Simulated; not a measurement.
Species: Ga11P11H28 rod of 4 cages (charge 0, multiplicity 1).

Level of theory: PBE-D3(BJ)/def2-SVP. No frequencies were computed at this level.

Input:
```yaml
crystal:
  periodic: [false, false, false]
  atoms:
    - { symbol: Ga, position_ang: [0.692898, -2.158831, -0.829167] }
    - { symbol: P, position_ang: [-0.710217, -3.55348, 0.543154] }
    - { symbol: P, position_ang: [-0.641186, -0.657003, -2.086424] }
    - { symbol: P, position_ang: [2.049791, -0.66719, 0.700588] }
    - { symbol: Ga, position_ang: [-2.3347, -5.023223, -0.595626] }
    - { symbol: Ga, position_ang: [-2.062388, -2.022157, -3.481757] }
    - { symbol: Ga, position_ang: [-2.379923, -2.401659, 1.780866] }
    - { symbol: Ga, position_ang: [-2.14601, 0.6792, -0.839448] }
    - { symbol: Ga, position_ang: [0.626961, 0.594911, -3.646542] }
    - { symbol: Ga, position_ang: [0.626439, 0.634058, 2.162805] }
    - { symbol: Ga, position_ang: [3.407702, 0.580379, -0.838807] }
    - { symbol: P, position_ang: [-3.378189, -3.389526, -1.984836] }
    - { symbol: P, position_ang: [-3.527639, -0.720496, 0.5512] }
    - { symbol: P, position_ang: [-0.83499, -0.831842, 3.37367] }
    - { symbol: P, position_ang: [-0.672547, 2.053393, 0.696298] }
    - { symbol: P, position_ang: [2.004321, 2.023382, -2.112742] }
    - { symbol: Ga, position_ang: [-5.00166, -2.331068, -0.596673] }
    - { symbol: Ga, position_ang: [0.575254, 3.429396, -0.825957] }
    - { symbol: P, position_ang: [2.220445, 2.221101, 3.383796] }
    - { symbol: P, position_ang: [4.75828, 2.14844, 0.677402] }
    - { symbol: Ga, position_ang: [3.749829, 3.745317, 2.197509] }
    - { symbol: P, position_ang: [2.149345, 4.76635, 0.68803] }
    - { symbol: H, position_ang: [1.803313, -2.915382, -1.635745] }
    - { symbol: H, position_ang: [0.058514, -4.155242, 1.533559] }
    - { symbol: H, position_ang: [2.934712, -1.349352, 1.531539] }
    - { symbol: H, position_ang: [-1.522827, -6.088699, -1.382047] }
    - { symbol: H, position_ang: [-3.258198, -5.427556, 0.606342] }
    - { symbol: H, position_ang: [-1.097293, -2.946877, -4.274865] }
    - { symbol: H, position_ang: [-3.01347, -1.018042, -4.195577] }
    - { symbol: H, position_ang: [-3.1414, -3.150755, 2.922602] }
    - { symbol: H, position_ang: [-2.909257, 1.780451, -1.650814] }
    - { symbol: H, position_ang: [1.714479, -0.277531, -4.33198] }
    - { symbol: H, position_ang: [-0.247146, 1.648212, -4.380173] }
    - { symbol: H, position_ang: [4.497247, -0.253754, -1.580024] }
    - { symbol: H, position_ang: [-4.145659, -4.147491, -2.854128] }
    - { symbol: H, position_ang: [-4.135111, 0.050404, 1.536324] }
    - { symbol: H, position_ang: [-1.485974, 0.092145, 4.186671] }
    - { symbol: H, position_ang: [-0.000491, -1.305111, 4.381094] }
    - { symbol: H, position_ang: [-1.36824, 2.927327, 1.527459] }
    - { symbol: H, position_ang: [2.885578, 2.89643, -2.743157] }
    - { symbol: H, position_ang: [-6.060518, -1.509539, -1.381612] }
    - { symbol: H, position_ang: [-5.420635, -3.251319, 0.602232] }
    - { symbol: H, position_ang: [-0.261807, 4.521521, -1.560385] }
    - { symbol: H, position_ang: [1.506936, 2.952424, 4.323512] }
    - { symbol: H, position_ang: [2.955643, 1.495349, 4.311075] }
    - { symbol: H, position_ang: [5.783133, 1.497979, 1.349285] }
    - { symbol: H, position_ang: [5.591909, 2.908575, -0.131872] }
    - { symbol: H, position_ang: [4.636534, 4.63035, 3.136067] }
    - { symbol: H, position_ang: [1.505262, 5.794757, 1.360399] }
    - { symbol: H, position_ang: [2.908322, 5.595455, -0.126915] }
basis:
  gaussian: { orbitals: def2-svp }
hamiltonian:
  xc: pbe
  dispersion: d3bj
relax:
  max_steps: 150
  f_tol: 0.02
scf:
  lower_state_search: "off"
```

Output:

```
Functional definition: PBE
these checks for a lower state are left out or cut short: stability, starts, cluster_reference, orbital_swaps, neighbouring_geometries, increment
7806 factors; their error is unknown
mean field evaluation 1: about -678545.8385 eV, gradient 1.0e2 eV
mean field evaluation 2: about -678486.9107 eV, gradient 1.8e2 eV
mean field evaluation 4: about -678562.1686 eV, gradient 9.5e0 eV
mean field evaluation 8: about -678562.5868 eV, gradient 8.5e-1 eV
mean field evaluation 16: about -678562.3033 eV, gradient 4.9e-3 eV
mean field -678562.30327660 eV, -24936.7046993664 hartree, gradient 7.3e-6 eV, S^2 0.000000; 0 other end points of the search recorded, 0 dependent functions left out
reference -678562.30338732 eV, -24936.7047034351 hartree; 267, 267 occupied and 423, 423 virtual orbitals, 7806 factors
relax step   1: F+E_penalty+E_count = -678565.64119800 eV  Δ(F+E_penalty+E_count) = +0.000e0 eV  max|allowed force component| = 1.480e0 eV/Å  Δτ_max = 0.0000 Å  (22 SCF iters, accepted)
these checks for a lower state are left out or cut short: stability, starts, cluster_reference, orbital_swaps, neighbouring_geometries, increment
7806 factors; their error is unknown
mean field evaluation 32: about -678562.8887 eV, gradient 2.3e-6 eV
mean field -678562.88866367 eV, -24936.7262119443 hartree, gradient 2.3e-6 eV, S^2 0.000000; 0 other end points of the search recorded, 0 dependent functions left out
reference -678562.88877400 eV, -24936.7262159990 hartree; 267, 267 occupied and 423, 423 virtual orbitals, 7806 factors
relax step   2: F+E_penalty+E_count = -678566.31948502 eV  Δ(F+E_penalty+E_count) = -6.783e-1 eV  max|allowed force component| = 5.083e-1 eV/Å  Δτ_max = 0.1988 Å  (25 SCF iters, accepted)
these checks for a lower state are left out or cut short: stability, starts, cluster_reference, orbital_swaps, neighbouring_geometries, increment
7806 factors; their error is unknown
mean field -678563.02736103 eV, -24936.7313089783 hartree, gradient 1.3e-6 eV, S^2 0.000000; 0 other end points of the search recorded, 0 dependent functions left out
reference -678563.02747076 eV, -24936.7313130109 hartree; 267, 267 occupied and 423, 423 virtual orbitals, 7806 factors
relax step   3: F+E_penalty+E_count = -678566.46776175 eV  Δ(F+E_penalty+E_count) = -1.483e-1 eV  max|allowed force component| = 1.021e-1 eV/Å  Δτ_max = 0.1173 Å  (19 SCF iters, accepted)
these checks for a lower state are left out or cut short: stability, starts, cluster_reference, orbital_swaps, neighbouring_geometries, increment
7806 factors; their error is unknown
mean field -678563.08286803 eV, -24936.7333488230 hartree, gradient 1.4e-6 eV, S^2 0.000000; 0 other end points of the search recorded, 0 dependent functions left out
reference -678563.08297844 eV, -24936.7333528804 hartree; 267, 267 occupied and 423, 423 virtual orbitals, 7806 factors
relax step   4: F+E_penalty+E_count = -678566.50864456 eV  Δ(F+E_penalty+E_count) = -4.088e-2 eV  max|allowed force component| = 1.308e-1 eV/Å  Δτ_max = 0.1630 Å  (20 SCF iters, accepted)
these checks for a lower state are left out or cut short: stability, starts, cluster_reference, orbital_swaps, neighbouring_geometries, increment
7806 factors; their error is unknown
mean field -678563.08445960 eV, -24936.7334073122 hartree, gradient 2.3e-6 eV, S^2 0.000000; 0 other end points of the search recorded, 0 dependent functions left out
reference -678563.08456999 eV, -24936.7334113689 hartree; 267, 267 occupied and 423, 423 virtual orbitals, 7806 factors
relax step   5: F+E_penalty+E_count = -678566.51900331 eV  Δ(F+E_penalty+E_count) = -1.036e-2 eV  max|allowed force component| = 1.042e-1 eV/Å  Δτ_max = 0.1143 Å  (19 SCF iters, accepted)
these checks for a lower state are left out or cut short: stability, starts, cluster_reference, orbital_swaps, neighbouring_geometries, increment
7806 factors; their error is unknown
mean field -678563.09496856 eV, -24936.7337935091 hartree, gradient 1.7e-6 eV, S^2 0.000000; 0 other end points of the search recorded, 0 dependent functions left out
reference -678563.09507906 eV, -24936.7337975699 hartree; 267, 267 occupied and 423, 423 virtual orbitals, 7806 factors
relax step   6: F+E_penalty+E_count = -678566.52785808 eV  Δ(F+E_penalty+E_count) = -8.855e-3 eV  max|allowed force component| = 6.034e-2 eV/Å  Δτ_max = 0.0450 Å  (20 SCF iters, accepted)
these checks for a lower state are left out or cut short: stability, starts, cluster_reference, orbital_swaps, neighbouring_geometries, increment
7806 factors; their error is unknown
mean field evaluation 64: about -678563.0946 eV, gradient 8.6e-2 eV
mean field -678563.09460671 eV, -24936.7337802113 hartree, gradient 1.7e-6 eV, S^2 0.000000; 0 other end points of the search recorded, 0 dependent functions left out
reference -678563.09471711 eV, -24936.7337842687 hartree; 267, 267 occupied and 423, 423 virtual orbitals, 7806 factors
relax step   7: F+E_penalty+E_count = -678566.52979350 eV  Δ(F+E_penalty+E_count) = -1.935e-3 eV  max|allowed force component| = 3.255e-2 eV/Å  Δτ_max = 0.0404 Å  (20 SCF iters, accepted)
these checks for a lower state are left out or cut short: stability, starts, cluster_reference, orbital_swaps, neighbouring_geometries, increment
7806 factors; their error is unknown
mean field -678563.09547843 eV, -24936.7338122465 hartree, gradient 1.4e-6 eV, S^2 0.000000; 0 other end points of the search recorded, 0 dependent functions left out
reference -678563.09558887 eV, -24936.7338163051 hartree; 267, 267 occupied and 423, 423 virtual orbitals, 7806 factors
relax step   8: F+E_penalty+E_count = -678566.53078613 eV  Δ(F+E_penalty+E_count) = -9.926e-4 eV  max|allowed force component| = 1.713e-2 eV/Å  Δτ_max = 0.0212 Å  (20 SCF iters, accepted)
Total energy: -678566.53089657 eV, -24936.8600615344 hartree
Atom 0 at     0.625491    -2.189352    -0.820693 Å, force    -0.009651    -0.008242    -0.001467 eV/Å
Atom 1 at    -0.769559    -3.411077     0.662573 Å, force     0.013895     0.004713     0.009016 eV/Å
Atom 2 at    -0.695726    -0.695740    -2.049102 Å, force     0.005715     0.009913    -0.017135 eV/Å
Atom 3 at     2.026519    -0.670784     0.563217 Å, force     0.008813     0.006593     0.002587 eV/Å
Atom 4 at    -2.152050    -5.009513    -0.616344 Å, force     0.003760    -0.012807     0.003090 eV/Å
Atom 5 at    -2.108889    -2.100011    -3.498398 Å, force     0.004257     0.002495     0.008085 eV/Å
Atom 6 at    -2.213618    -2.206565     2.076881 Å, force    -0.003154    -0.001958    -0.010499 eV/Å
Atom 7 at    -2.191117     0.629130    -0.826465 Å, force    -0.008020    -0.012177    -0.003090 eV/Å
Atom 8 at     0.583326     0.581489    -3.607573 Å, force    -0.005932    -0.006702     0.005671 eV/Å
Atom 9 at     0.681386     0.691774     1.900791 Å, force    -0.002327    -0.001893    -0.006118 eV/Å
Atom 10 at     3.453599     0.611793    -0.835066 Å, force    -0.015408     0.006344    -0.000182 eV/Å
Atom 11 at    -3.365925    -3.366029    -1.873812 Å, force     0.001844     0.002254    -0.008619 eV/Å
Atom 12 at    -3.414779    -0.764340     0.657317 Å, force     0.002415     0.016139     0.011103 eV/Å
Atom 13 at    -0.681226    -0.659395     3.281053 Å, force    -0.006076    -0.004150    -0.003033 eV/Å
Atom 14 at    -0.675212     2.035178     0.555388 Å, force     0.006587     0.008460     0.004510 eV/Å
Atom 15 at     1.981043     1.979692    -2.063228 Å, force     0.004623     0.004169     0.010354 eV/Å
Atom 16 at    -5.010901    -2.155843    -0.615093 Å, force    -0.011839     0.002662     0.004147 eV/Å
Atom 17 at     0.613779     3.457958    -0.841370 Å, force     0.007024    -0.015092     0.000617 eV/Å
Atom 18 at     2.086925     2.095559     3.294742 Å, force    -0.001982    -0.001841    -0.000452 eV/Å
Atom 19 at     4.685480     2.099284     0.703930 Å, force     0.000302     0.003588     0.002529 eV/Å
Atom 20 at     3.607178     3.609522     2.208886 Å, force    -0.000111     0.000811    -0.005222 eV/Å
Atom 21 at     2.100980     4.688290     0.699952 Å, force     0.003665     0.000815     0.002336 eV/Å
Atom 22 at     1.687746    -3.065743    -1.588265 Å, force    -0.000643     0.006231     0.006157 eV/Å
Atom 23 at     0.093783    -4.148162     1.538257 Å, force    -0.003807     0.002010    -0.004761 eV/Å
Atom 24 at     2.874686    -1.362477     1.491379 Å, force     0.001358    -0.001622    -0.002201 eV/Å
Atom 25 at    -1.122997    -5.804404    -1.519184 Å, force    -0.005407     0.004207     0.001669 eV/Å
Atom 26 at    -3.064354    -5.706835     0.476194 Å, force     0.001737     0.002777    -0.007951 eV/Å
Atom 27 at    -1.098321    -3.053951    -4.258610 Å, force    -0.002216    -0.002684    -0.000699 eV/Å
Atom 28 at    -3.067392    -1.082533    -4.243829 Å, force    -0.002355    -0.002970    -0.000369 eV/Å
Atom 29 at    -2.972740    -2.963137     3.229462 Å, force     0.002876     0.003177     0.002993 eV/Å
Atom 30 at    -3.067124     1.688433    -1.598505 Å, force     0.006208    -0.000666     0.006570 eV/Å
Atom 31 at     1.681784    -0.304449    -4.317650 Å, force     0.000039    -0.004118    -0.004883 eV/Å
Atom 32 at    -0.301856     1.679423    -4.319525 Å, force    -0.003815    -0.000334    -0.004258 eV/Å
Atom 33 at     4.572179    -0.175461    -1.609661 Å, force     0.002684    -0.002550     0.000660 eV/Å
Atom 34 at    -4.192319    -4.193662    -2.704701 Å, force    -0.002765    -0.002431     0.000073 eV/Å
Atom 35 at    -4.154318     0.099486     1.530785 Å, force     0.004127    -0.005630    -0.006811 eV/Å
Atom 36 at    -1.332032     0.237496     4.188558 Å, force     0.001209     0.001797     0.003214 eV/Å
Atom 37 at     0.202552    -1.288448     4.216427 Å, force     0.002896    -0.001085     0.002024 eV/Å
Atom 38 at    -1.368930     2.885802     1.479813 Å, force    -0.001227     0.001401    -0.002087 eV/Å
Atom 39 at     2.848521     2.843226    -2.811284 Å, force    -0.004042    -0.003784    -0.003039 eV/Å
Atom 40 at    -5.814008    -1.133746    -1.518116 Å, force     0.003486    -0.003756     0.000342 eV/Å
Atom 41 at    -5.699675    -3.067880     0.483089 Å, force     0.001552     0.001221    -0.006850 eV/Å
Atom 42 at    -0.168208     4.577945    -1.619260 Å, force    -0.002636     0.002452     0.000701 eV/Å
Atom 43 at     1.301181     2.843716     4.226825 Å, force    -0.001835     0.004873     0.003738 eV/Å
Atom 44 at     2.830972     1.308085     4.228625 Å, force     0.005103    -0.001725     0.003997 eV/Å
Atom 45 at     5.649064     1.383178     1.484125 Å, force    -0.000258    -0.001913     0.000942 eV/Å
Atom 46 at     5.602623     2.917363    -0.030226 Å, force     0.001870    -0.000802     0.002110 eV/Å
Atom 47 at     4.490521     4.492528     3.159572 Å, force     0.000646     0.000963    -0.001934 eV/Å
Atom 48 at     1.385496     5.654041     1.478114 Å, force    -0.001928    -0.000653     0.000387 eV/Å
Atom 49 at     2.921833     5.603324    -0.033791 Å, force    -0.001257     0.001517     0.002035 eV/Å
Dipole moment:     2.738863     2.743327     2.805766 e Å
Checks for a lower state left out: stability, starts, cluster_reference, orbital_swaps, neighbouring_geometries, increment
```

Cost: roughly 17 core-minutes.
